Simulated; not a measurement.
Species: Rn LXV. Configuration: [Ar] 3d4 (the NIST ground configuration). Method: scalar-relativistic Kohn-Sham, SCAN, spin-polarised, spherical densities, finite nucleus; open shells are filled with parallel spins first (spin-orbit coupling, left out, can overturn this in heavy ions); meta-GGA in the generalised Kohn-Sham scheme; Fermi nuclear charge, rms radius 5.6915 fm; computed with a radial shooting solver on a logarithmic mesh with Libxc functionals.

Radial electron density D(r) = 4 pi r^2 rho(r):

| r (bohr) | D(r) (e/bohr) | spin D(r) |
|---|---|---|
| 0.001115 | 18.06 | -0.000707 |
| 0.001237 | 20.80 | -0.000811 |
| 0.001384 | 24.14 | -0.000938 |
| 0.001535 | 27.66 | -0.00107 |
| 0.001717 | 31.90 | -0.00123 |
| 0.001905 | 36.31 | -0.00139 |
| 0.002131 | 41.56 | -0.00158 |
| 0.002365 | 46.92 | -0.00177 |
| 0.002624 | 52.73 | -0.00198 |
| 0.002935 | 59.47 | -0.00221 |
| 0.003256 | 66.11 | -0.00243 |
| 0.003642 | 73.58 | -0.00267 |
| 0.004042 | 80.71 | -0.00288 |
| 0.004521 | 88.42 | -0.00309 |
| 0.005016 | 95.41 | -0.00325 |
| 0.00561 | 102.5 | -0.00335 |
| 0.006225 | 108.5 | -0.00334 |
| 0.006963 | 113.9 | -0.00316 |
| 0.007726 | 117.7 | -0.00272 |
| 0.008642 | 120.4 | -0.00178 |
| 0.009589 | 121.3 | -0.000183 |
| 0.01064 | 120.8 | 0.00258 |
| 0.0119 | 118.8 | 0.00777 |
| 0.01321 | 115.8 | 0.0161 |
| 0.01477 | 112.1 | 0.0318 |
| 0.01639 | 108.9 | 0.0555 |
| 0.01833 | 106.6 | 0.0984 |
| 0.02034 | 106.4 | 0.164 |
| 0.02275 | 109.0 | 0.280 |
| 0.02525 | 114.4 | 0.452 |
| 0.02824 | 123.0 | 0.741 |
| 0.03133 | 132.7 | 1.15 |
| 0.03477 | 142.6 | 1.77 |
| 0.03889 | 151.3 | 2.73 |
| 0.04315 | 155.5 | 4.00 |
| 0.04826 | 153.9 | 5.87 |
| 0.05355 | 146.3 | 8.15 |
| 0.0599 | 132.4 | 11.2 |
| 0.06646 | 116.8 | 14.7 |
| 0.07434 | 100.7 | 18.9 |
| 0.08249 | 89.88 | 22.9 |
| 0.09226 | 84.87 | 26.8 |
| 0.1024 | 86.33 | 29.6 |
| 0.1145 | 91.70 | 31.2 |
| 0.1271 | 96.07 | 30.7 |
| 0.141 | 95.84 | 28.4 |
| 0.1577 | 87.95 | 24.1 |
| 0.175 | 73.91 | 19.1 |
| 0.1957 | 54.66 | 13.5 |
| 0.2172 | 36.75 | 8.80 |
| 0.2429 | 20.89 | 4.93 |
| 0.2695 | 10.76 | 2.54 |
| 0.3015 | 4.474 | 1.07 |
| 0.3345 | 1.677 | 0.414 |
| 0.3741 | 0.4785 | 0.123 |
| 0.4151 | 0.1221 | 0.0331 |
| 0.4643 | 0.02209 | 0.00640 |
| 0.5152 | 0.003533 | 0.00110 |

D(r) has 3 maxima, at r = 0.00974, 0.0446, 0.133 bohr, and minima at 0.0195, 0.0945 bohr, inside which lie 1.89, 10.95 electrons.

Time and hardware: the run behind this took 0.16 s on one thread (processor not recorded).
